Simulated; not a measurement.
Consider the ligand exchange at the Sn–C bond: `[CH3][Sn]([CH3])([F])[F]` + HI → `[CH3][Sn]([F])([F])[I]` + CH₄.

Computed with an electronic-structure code on PBE0-D4/def2-TZVP structures; ΔE is electronic, products minus reactants. CCSD(T)/CBS is the MP2 limit (def2-TZVPP, def2-QZVPP) plus CCSD(T) − MP2 in def2-TZVPP, frozen cores. This one scheme is used for every species. Functionals use def2-TZVPP. def2 core potentials past Kr. For I, Sn outer-core shells are correlated without core-valence functions, which leaves a few kJ/mol of doubt a bond.

`[CH3][Sn]([CH3])([F])[F]`:

```xyz
11

C    -0.589   -1.782   -0.463
Sn    0.045   -0.036    0.546
C     0.525    1.833   -0.317
F    -1.288    0.321    1.884
F     1.572   -0.549    1.593
H    -1.519   -1.587   -0.997
H     0.178   -2.105   -1.166
H    -0.752   -2.558    0.284
H     0.815    2.507    0.488
H    -0.342    2.237   -0.838
H     1.355    1.719   -1.014
```

HI:

Z-matrix (Å, degrees):
```
I
H 1 1.610
```

`[CH3][Sn]([F])([F])[I]`:

Z-matrix (Å, degrees):
```
C
Sn 1 2.112
H 1 1.089 2 108.9
H 1 1.089 2 108.9 3 -120.4
H 1 1.089 2 107.7 3 119.8
F 2 1.908 1 109.6 3 -175.4
F 2 1.908 1 109.6 3 -63.6
I 2 2.641 1 119.4 3 60.5
```

CH₄:

Cartesian coordinates in Å:
```
C 0.000 0.000 0.000
H -0.052 0.865 -0.660
H 0.766 0.166 0.757
H 0.250 -0.887 -0.582
H -0.965 -0.144 0.486
```

CCSD(T)/CBS gives -120.6 kJ/mol.

Task: Another level gave -119.3 kJ/mol. Which?
A. PBE/def2-TZVPP
B. r2SCANh/def2-TZVPP
C. RPA@PBE/def2-TZVPP
D. LDA (SPW92)/def2-TZVPP

Result: A. PBE -119.3, r2SCANh -124.4, LDA (SPW92) -112.1, RPA@PBE/def2-TZVPP -102.2 kJ/mol.

Largest T1 diagnostic among the species: 0.013.

Leaving LDA and LC-ωPBE aside and taking each functional with its dispersion term where it has one, the values, not all of them listed here, spread over 11.7 kJ/mol, from BHLYP-D4 to ωB97M-V. LDA lies +7.2 kJ/mol from PBE without D4. From BLYP to BHLYP (50 % exact exchange), in def2-TZVPP and without D4, ΔE moves by −3.1 kJ/mol. In def2-TZVPP, CCSD(T) changes the Hartree–Fock value by +20.0 kJ/mol (the triples alone add −0.2 kJ/mol) and MP2 changes it by +11.9 kJ/mol.

CCSD(T)/CBS has its own doubt, a few kJ/mol and more with outer-core shells, so smaller differences from it don't rank the levels.

Wall-clock times of runs on species here (2 to 11 atoms): PBE0-D4/def2-TZVPP single point (4 runs), 0.25 to 3.1 s each on 2 to 4 threads; CCSD(T)/def2-QZVPP single point (2 runs), 2.6 to 4.8 s each on 2 threads; B97M-V/def2-TZVPP single point (4 runs), 0.9 to 9.5 s each on 2 to 4 threads; PBE0-D4/def2-TZVP relaxation (4 runs), 0.85 to 30 s each on 2 to 4 threads; MP2/def2-QZVPP single point (2 runs), 16 to 18 s each on 4 threads; CCSD(T)/def2-TZVPP single point (4 runs), 0.55 s to 5.3 min each on 2 to 4 threads. The processor was Arm Neoverse V2 (where recorded). Some hosts were shared with other jobs. The program was a development build.
